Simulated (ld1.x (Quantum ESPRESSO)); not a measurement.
## molybdenum (Mo): RRKJ pseudisation with Wu–Cohen, scalar-relativistic reference atom.

ld1.x (Quantum ESPRESSO) 7.5 was run on this input:

```
&input
   title='Mo', zed=42., rel=1, dft='WC', iswitch=3,
   config='[Kr] 4d5 5s0.5 5p0.5',
   nld=3, rlderiv=1.70, eminld=-7.0, emaxld=5.0, deld=0.02
 /
 &inputp
   pseudotype=2, tm=.false., rho0=0.001, lloc=0,
   nlcc=.true., new_core_ps=.true.,
   file_pseudopw='Mo.UPF', file_wfcaegen='ae.wfc', file_wfcncgen='nc.wfc', file_beta='beta', file_chi='chi'
 /
3
4P  2  1   6.00   0.00  1.50  1.50  0.0
4D  3  2   5.00   0.00  1.55  1.55  0.0
4S  1  0   2.00   0.00  1.05  1.05  0.0
 &test
   configts(1)='4s2 4p6 4d5 5s0.5 5p0.5'
 /
```

Command:

```bash
ld1.x < Mo.in > Mo.out
```

The program printed (shortened: banner, matrices, multipoles, cross overlaps and the repeated all-electron block are left out):

```
Program LD1 v.7.5
     --------------------------- All-electron run ----------------------------

     Mo
     scalar relativistic calculation

     atomic number is 42.00
     dft =WC   lsd =0 sic =0 latt =0  beta=0.20 tr2=1.0E-14
     Exchange-correlation= WC
                           (   1   4  11   4   0   0   0)
     mesh =1229 r(mesh) = 100.71859 a.u. xmin = -7.00 dx = 0.01250
     1 Ry =  13.60569312 eV, c = 137.03599908

     n l     nl                  e(Ry)          e(Ha)          e(eV)
     1 0     1S 1( 2.00)     -1456.7515      -728.3757    -19820.1135
     2 0     2S 1( 2.00)      -205.7816      -102.8908     -2799.8011
     2 1     2P 1( 6.00)      -184.0173       -92.0087     -2503.6830
     3 0     3S 1( 2.00)       -35.0522       -17.5261      -476.9092
     3 1     3P 1( 6.00)       -27.9185       -13.9593      -379.8508
     4 0     4S 1( 2.00)        -4.7802        -2.3901       -65.0385
     4 1     4P 1( 6.00)        -2.8796        -1.4398       -39.1795
     3 2     3D 1(10.00)       -16.2959        -8.1480      -221.7174
     4 2     4D 1( 5.00)        -0.3253        -0.1627        -4.4266
     5 0     5S 1( 0.50)        -0.3377        -0.1688        -4.5943
     5 1     5P 1( 0.50)        -0.0998        -0.0499        -1.3583

     final scf error:  7.3E-15 reached in  31 iterations

     Etot =   -8095.872963 Ry,   -4047.936482 Ha, -110149.963103 eV

     Ekin =    8347.425455 Ry,    4173.712728 Ha,  113572.509109 eV
     Encl =  -19510.917870 Ry,   -9755.458935 Ha, -265459.561082 eV
     Eh   =    3313.223812 Ry,    1656.611906 Ha,   45078.706433 eV
     Exc  =    -245.604361 Ry,    -122.802180 Ha,   -3341.617563 eV

     normalization and overlap integrals

     s(1S/1S) =  1.000000  <r> =   0.0352  <r2> =    0.0017  r(max) =   0.0229
     s(2S/2S) =  1.000000  <r> =   0.1537  <r2> =    0.0279  r(max) =   0.1303
     s(2P/2P) =  1.000000  <r> =   0.1340  <r2> =    0.0219  r(max) =   0.1041
     s(3S/3S) =  1.000000  <r> =   0.4291  <r2> =    0.2110  r(max) =   0.3819
     s(3P/3P) =  1.000000  <r> =   0.4308  <r2> =    0.2160  r(max) =   0.3771
     s(4S/4S) =  1.000000  <r> =   1.1069  <r2> =    1.3904  r(max) =   0.9874
     s(4P/4P) =  1.000000  <r> =   1.2375  <r2> =    1.7594  r(max) =   1.0643
     s(3D/3D) =  1.000000  <r> =   0.4154  <r2> =    0.2076  r(max) =   0.3206
     s(4D/4D) =  1.000000  <r> =   1.9736  <r2> =    4.9002  r(max) =   1.3838
     s(5S/5S) =  1.000000  <r> =   3.5069  <r2> =   14.1477  r(max) =   2.8931
     s(5P/5P) =  1.000000  <r> =   5.1921  <r2> =   32.1134  r(max) =   3.9544

     ------------------------ End of All-electron run ------------------------

     --------------------- Generating NC pseudopotential ---------------------

      Generating local pot.: lloc=0, matching radius rcloc =   1.0500

      Computing core charge for nlcc:

       r > 0.72 : true rho core
      Core charge pseudized with two Bessel functions
      Integrated core pseudo-charge :  16.66

      Wfc   4P  rcut= 1.510  Estimated cut-off energy=       78.80 Ry
      This function has    0 nodes for 0 < r <    1.510

      Wfc   4D  rcut= 1.549  Estimated cut-off energy=       96.21 Ry
      This function has    0 nodes for 0 < r <    1.549

     ------------------- End of pseudopotential generation -------------------

     Computing logarithmic derivative in   1.70080
     Computing logarithmic derivative in   1.70080
     Computing the partial wave expansion
       no projector for channel:   0
     R is outside the sphere for l=    1 j= 0.00
     R is outside the sphere for l=    2 j= 0.00

     ---------------------- Testing the pseudopotential ----------------------

     Mo
     scalar relativistic calculation

     atomic number is 42.00   valence charge is 14.00
     dft =WC   lsd =0 sic =0 latt =0  beta=0.20 tr2=1.0E-14
     mesh =1229 r(mesh) = 100.71859 xmin = -7.00 dx = 0.01250

     n l     nl             e AE (Ry)        e PS (Ry)    De AE-PS (Ry)
     1 0     4S   1( 2.00)       -4.78024       -4.78034        0.00009
     2 1     4P   1( 6.00)       -2.87964       -2.87965        0.00001
     3 2     4D   1( 5.00)       -0.32535       -0.32535       -0.00000
     2 0     5S   1( 0.50)       -0.33768       -0.34171        0.00403
     3 1     5P   1( 0.50)       -0.09983       -0.10141        0.00157

     eps = 5.5E-15  iter = 16

     Etot =   -8095.872963 Ry,   -4047.936482 Ha, -110149.963103 eV
     Etotps =  -196.130164 Ry,     -98.065082 Ha,   -2668.486828 eV

     Ekin =      45.206680 Ry,      22.603340 Ha,     615.068221 eV
     Encl =    -273.134814 Ry,    -136.567407 Ha,   -3716.188459 eV
     Ehrt =     111.460414 Ry,      55.730207 Ha,    1516.496186 eV
     Ecxc =     -77.744515 Ry,     -38.872257 Ha,   -1057.768007 eV
     (Ecc =     -59.970199 Ry,     -29.985100 Ha,    -815.936130 eV)
     Epseu=      -1.917930 Ry,      -0.958965 Ha,     -26.094770 eV

     ---------------------- End of pseudopotential test ----------------------
```

ld1.x takes every shell without a wave as core, so the model core holds the 5p, 5s electrons as well and exchange and correlation see them twice. This cancels in the reference configuration, but the file is broken for other ones, and its errors say nothing about a proper core correction.

Generation and configuration tests took about 2.6 s on one core of a shared server CPU.

Transferability test of the new file with ld1.x, input:

```
&input
   title='Mo', zed=42., rel=1, dft='WC', iswitch=2,
   config='[Kr] 4d5 5s0.5 5p0.5'
 /
 &test
   file_pseudo='Mo.UPF', nconf=8,
   configts(1)='4s2 4p6 4d5 5s0.5 5p0.5',
   configts(2)='4s2 4p6 4d5 5s1 5p0',
   configts(3)='4s2 4p6 4d5 5s0 5p0',
   configts(4)='4s2 4p6 4d4 5s0 5p0',
   configts(5)='4s2 4p6 4d5 5s0 5p1',
   configts(6)='4s2 4p6 4d4 5s1 5p0',
   configts(7)='4s2 4p6 4d5 5s0.5 5p0',
   configts(8)='4s2 4p6 4d2 5s0 5p0'
 /
```

```bash
ld1.x < Mo.test.in > Mo.test.out
```

Pseudopotential blocks of its output, shortened (energy terms left out):

```
     ---------------------- Testing the pseudopotential ----------------------

     n l     nl             e AE (Ry)        e PS (Ry)    De AE-PS (Ry)
     1 0     4S   1( 2.00)       -4.78024       -4.78034        0.00009
     2 1     4P   1( 6.00)       -2.87964       -2.87965        0.00001
     3 2     4D   1( 5.00)       -0.32535       -0.32535       -0.00000
     2 0     5S   1( 0.50)       -0.33768       -0.34171        0.00403
     3 1     5P   1( 0.50)       -0.09983       -0.10141        0.00157

     eps = 8.4E-15  iter = 19

     Etot =   -8095.872963 Ry,   -4047.936482 Ha, -110149.963103 eV
     Etotps =  -196.130168 Ry,     -98.065084 Ha,   -2668.486873 eV

     ---------------------- End of pseudopotential test ----------------------

          ---------------------- Testing the pseudopotential ----------------------

     n l     nl             e AE (Ry)        e PS (Ry)    De AE-PS (Ry)
     1 0     4S   1( 2.00)       -4.72819       -4.72786       -0.00033
     2 1     4P   1( 6.00)       -2.82704       -2.82676       -0.00028
     3 2     4D   1( 5.00)       -0.27643       -0.27611       -0.00032
     2 0     5S   1( 1.00)       -0.30265       -0.30591        0.00327
     3 1     5P   1( 0.00)       -0.07241       -0.07478        0.00238

     eps = 3.2E-15  iter = 19

     Etot =   -8095.989886 Ry,   -4047.994943 Ha, -110151.553914 eV
     Etotps =  -196.248167 Ry,     -98.124083 Ha,   -2670.092332 eV
     dEtot_ae =      -0.116922 Ry
     dEtot_ps =      -0.117999 Ry,   Delta E=       0.001077 Ry

     ---------------------- End of pseudopotential test ----------------------

          ---------------------- Testing the pseudopotential ----------------------

     n l     nl             e AE (Ry)        e PS (Ry)    De AE-PS (Ry)
     1 0     4S   1( 2.00)       -5.22450       -5.24026        0.01576  !
     2 1     4P   1( 6.00)       -3.32638       -3.34113        0.01475  !
     3 2     4D   1( 5.00)       -0.76475       -0.77935        0.01460  !
     2 0     5S   1( 0.00)       -0.71801       -0.74481        0.02680  !
     3 1     5P   1( 0.00)       -0.42500       -0.44923        0.02424  !

     eps = 7.7E-15  iter = 17

     Etot =   -8095.483508 Ry,   -4047.741754 Ha, -110144.664293 eV
     Etotps =  -195.726932 Ry,     -97.863466 Ha,   -2663.000570 eV
     dEtot_ae =       0.389455 Ry
     dEtot_ps =       0.403236 Ry,   Delta E=      -0.013781 Ry

     ---------------------- End of pseudopotential test ----------------------

          ---------------------- Testing the pseudopotential ----------------------

     n l     nl             e AE (Ry)        e PS (Ry)    De AE-PS (Ry)
     1 0     4S   1( 2.00)       -6.08028       -6.09453        0.01424  !
     2 1     4P   1( 6.00)       -4.16942       -4.18320        0.01379  !
     3 2     4D   1( 4.00)       -1.52967       -1.54564        0.01597  !
     2 0     5S   1( 0.00)       -1.29280       -1.32906        0.03626  !
     3 1     5P   1( 0.00)       -0.92065       -0.95743        0.03678  !

     eps = 5.1E-15  iter = 18

     Etot =   -8094.347957 Ry,   -4047.173979 Ha, -110129.214338 eV
     Etotps =  -194.575625 Ry,     -97.287812 Ha,   -2647.336241 eV
     dEtot_ae =       1.525006 Ry
     dEtot_ps =       1.554543 Ry,   Delta E=      -0.029537 Ry

     ---------------------- End of pseudopotential test ----------------------

          ---------------------- Testing the pseudopotential ----------------------

     n l     nl             e AE (Ry)        e PS (Ry)    De AE-PS (Ry)
     1 0     4S   1( 2.00)       -4.82861       -4.82815       -0.00045
     2 1     4P   1( 6.00)       -2.92846       -2.92779       -0.00067
     3 2     4D   1( 5.00)       -0.36995       -0.36955       -0.00040
     2 0     5S   1( 0.00)       -0.36838       -0.37245        0.00406
     3 1     5P   1( 1.00)       -0.12556       -0.12509       -0.00047

     eps = 9.2E-15  iter = 17

     Etot =   -8095.752688 Ry,   -4047.876344 Ha, -110148.326673 eV
     Etotps =  -196.008210 Ry,     -98.004105 Ha,   -2666.827556 eV
     dEtot_ae =       0.120275 Ry
     dEtot_ps =       0.121958 Ry,   Delta E=      -0.001682 Ry

     ---------------------- End of pseudopotential test ----------------------

          ---------------------- Testing the pseudopotential ----------------------

     n l     nl             e AE (Ry)        e PS (Ry)    De AE-PS (Ry)
     1 0     4S   1( 2.00)       -5.46632       -5.47036        0.00404
     2 1     4P   1( 6.00)       -3.55570       -3.55995        0.00425
     3 2     4D   1( 4.00)       -0.94016       -0.94546        0.00530  !
     2 0     5S   1( 1.00)       -0.80960       -0.82575        0.01615  !
     3 1     5P   1( 0.00)       -0.48939       -0.50483        0.01544  !

     eps = 3.6E-15  iter = 19

     Etot =   -8095.395832 Ry,   -4047.697916 Ha, -110143.471398 eV
     Etotps =  -195.651287 Ry,     -97.825643 Ha,   -2661.971364 eV
     dEtot_ae =       0.477131 Ry
     dEtot_ps =       0.478881 Ry,   Delta E=      -0.001750 Ry

     ---------------------- End of pseudopotential test ----------------------

          ---------------------- Testing the pseudopotential ----------------------

     n l     nl             e AE (Ry)        e PS (Ry)    De AE-PS (Ry)
     1 0     4S   1( 2.00)       -4.96475       -4.97268        0.00794  !
     2 1     4P   1( 6.00)       -3.06520       -3.07266        0.00746  !
     3 2     4D   1( 5.00)       -0.51082       -0.51784        0.00701  !
     2 0     5S   1( 0.50)       -0.50463       -0.51917        0.01454  !
     3 1     5P   1( 0.00)       -0.24086       -0.25325        0.01239  !

     eps = 8.0E-15  iter = 19

     Etot =   -8095.788630 Ry,   -4047.894315 Ha, -110148.815688 eV
     Etotps =  -196.042533 Ry,     -98.021266 Ha,   -2667.294540 eV
     dEtot_ae =       0.084333 Ry
     dEtot_ps =       0.087635 Ry,   Delta E=      -0.003301 Ry

     ---------------------- End of pseudopotential test ----------------------

          ---------------------- Testing the pseudopotential ----------------------

     n l     nl             e AE (Ry)        e PS (Ry)    De AE-PS (Ry)
     1 0     4S   1( 2.00)       -8.17988       -8.18171        0.00184
     2 1     4P   1( 6.00)       -6.22272       -6.22651        0.00378
     3 2     4D   1( 2.00)       -3.40189       -3.41072        0.00882  !
     2 0     5S   1( 0.00)       -2.67717       -2.71587        0.03870  !
     3 1     5P   1( 0.00)       -2.16336       -2.21250        0.04914  !

     eps = 1.3E-15  iter = 12

     Etot =   -8089.481552 Ry,   -4044.740776 Ha, -110063.003521 eV
     Etotps =  -189.682970 Ry,     -94.841485 Ha,   -2580.768287 eV
     dEtot_ae =       6.391411 Ry
     dEtot_ps =       6.447197 Ry,   Delta E=      -0.055786 Ry

     ---------------------- End of pseudopotential test ----------------------
```
